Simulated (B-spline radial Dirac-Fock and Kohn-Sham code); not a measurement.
X-ray form factors of actinium in several charge states

Model: Dirac-Fock densities. Program: a radial finite-basis atomic code.

Configurations: Ac²⁸⁺ [Kr] 4d10 4f14 5s1; Ac²⁹⁺ [Kr] 4d10 4f14; Ac³³⁺ [Kr] 4d10 4f10. The first column is f₀ of Ac²⁸⁺, the others are differences from it.

```
s (Å⁻¹)   Ac²⁸⁺  Δ Ac²⁹⁺  Δ Ac³³⁺
      0  61.000   -1.000   -5.000
    0.1  60.576   -0.963   -4.900
    0.2  59.332   -0.860   -4.611
    0.3  57.349   -0.705   -4.165
    0.4  54.750   -0.524   -3.611
    0.5  51.684   -0.341   -3.002
    0.7  44.790   -0.049   -1.816
    0.9  37.826   +0.085   -0.893
    1.1  31.599   +0.086   -0.319
    1.4  24.395   +0.001   +0.041
```

Values without a named source are computed, but for edge energies of neutral atoms, which are taken from tables.
